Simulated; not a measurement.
`[GaH2][BH][SiH2]I` + `[SiH3]Cl` → `[SiH3][BH][GaH2]` + `Cl[SiH2]I` at 600 K and 1 bar (redistribution).

Isolated molecules relaxed with PBE0-D4/def2-TZVP; ΔE leaves out vibrations. CCSD(T)/CBS is the MP2 limit (def2-TZVPP, def2-QZVPP) plus CCSD(T) − MP2 in def2-TZVPP, frozen cores. This one scheme is used for every species. def2 core potentials past Kr. For Ga, I outer-core shells are correlated without core-valence functions, which leaves a few kJ/mol of doubt a bond. Scalar relativity is left out up to krypton. One conformer a species, not always the lowest. Close contacts that the SMILES don't draw, and that count in the energies: I···B 2.59 Å in `[GaH2][BH][SiH2]I`.

| species | CCSD(T)/CBS energy (Eh) | H − E (kJ/mol) | S (J/(mol·K)) |
| --- | --- | --- | --- |
| `[GaH2][BH][SiH2]I` | -2538.24712 | 177.9 | 478.2 |
| `[SiH3]Cl` | -750.69636 | 99.3 | 294.6 |
| `[SiH3][BH][GaH2]` | -2241.35179 | 187.4 | 431.1 |
| `Cl[SiH2]I` | -1047.58245 | 88.6 | 365.7 |

H − E and S are ideal-gas, rigid-rotor, harmonic terms from PBE0-D4/def2-TZVP, for one conformer and one mirror image of each species. 1 Eh = 2625.50 kJ/mol, R = 8.31446 J/(mol·K).

Question: By hand: ΔE, ΔH, ΔS and ΔG.

Answer: ΔE = (-2241.35179) + (-1047.58245) − (-2538.24712) − (-750.69636) = 0.00924 Eh = 24.3 kJ/mol. Δ(H − E) = 187.4 + 88.6 − 177.9 − 99.3 = -1.2, so ΔH = 23.1 kJ/mol. ΔS = 431.1 + 365.7 − 478.2 − 294.6 = 24.0 J/(mol·K). ΔG = 23.1 − 600 × (24.0)/1000 = 8.7 kJ/mol.

Question: By hand: the equilibrium constant, and the temperature at which ΔG would vanish if ΔH and ΔS stayed fixed.

Answer: log₁₀ K = −ΔG/(RT ln 10) = -0.8. ΔG = 0 at ΔH/ΔS = 962 K.

TΔS isn't small against ΔH here. A doubt of 5 kJ/mol in ΔE shifts log₁₀ K by 0.4 here. Other conformers and mirror images would add mixing entropy, several J/(mol·K) or more a flexible species. Modes under 60 cm⁻¹, often nearly free rotors, make the harmonic entropy too high. These are equilibria of isolated gas molecules and say nothing of rates. Largest T1 diagnostic: 0.015 (customary marks: 0.02 for closed shells, 0.045 for open ones).

Wall-clock times of runs on species here (5 to 9 atoms): PBE0-D4/def2-TZVPP single point (4 runs), 1.1 to 4 s each on 2 to 4 threads; MP2/def2-QZVPP single point (3 runs), 6 to 25 s each on 2 to 4 threads; CCSD(T)/def2-TZVPP single point (4 runs), 2.6 s to 4 min each on 2 to 4 threads; PBE0-D4/def2-TZVP relaxation (4 runs), 5.5 to 78 s each on 2 to 4 threads; CCSD(T)/def2-QZVPP single point, 24 s on 2 threads; PBE0-D4/def2-TZVP vibrational analysis (4 runs), 13 s to 2.9 min each on 2 to 4 threads. They ran on AMD EPYC 9R45 or Arm Neoverse V2 (where recorded). Some hosts were shared, so the times are rough. The program was a development build.
